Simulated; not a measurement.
Results of a calculation; reference values are marked as such.
Ionisation of No3+, [Rn] 5f13, to No4+, [Rn] 5f12, under several functionals. Scalar-relativistic Kohn-Sham, spin-polarised, spherical densities, finite nucleus; open shells are filled with parallel spins first (spin-orbit coupling, left out, can overturn this in heavy ions); a radial shooting solver on a logarithmic mesh with Libxc functionals. The NIST Atomic Spectra Database gives 41.5 eV (semi-empirical). Rank these functionals by the error of their Delta-SCF ionisation energy: exchange-only LDA; TASK exchange with Perdew-Wang LDA correlation; RPBE; AM05; exchange-only PBE; LDA (Slater exchange, VWN5 correlation); PBE; r2SCAN.

Answer. From best to worst: exchange-only LDA 43.225 eV (+1.725); exchange-only PBE 43.299 eV (+1.799); TASK exchange with Perdew-Wang LDA correlation 44.598 eV (+3.098); RPBE 44.734 eV (+3.234); r2SCAN 44.762 eV (+3.262); PBE 44.797 eV (+3.297); AM05 44.861 eV (+3.361); LDA (Slater exchange, VWN5 correlation) 45.104 eV (+3.604). Open shells are spherical and high-spin; term and fine-structure splittings are not resolved. Spin-orbit splitting is averaged out at the scalar-relativistic level.

Cost: 16 timed runs behind this took 0.3 to 0.35 s of wall time each (median 0.32 s), on one thread of Arm Neoverse V2. The hosts were shared with other jobs.
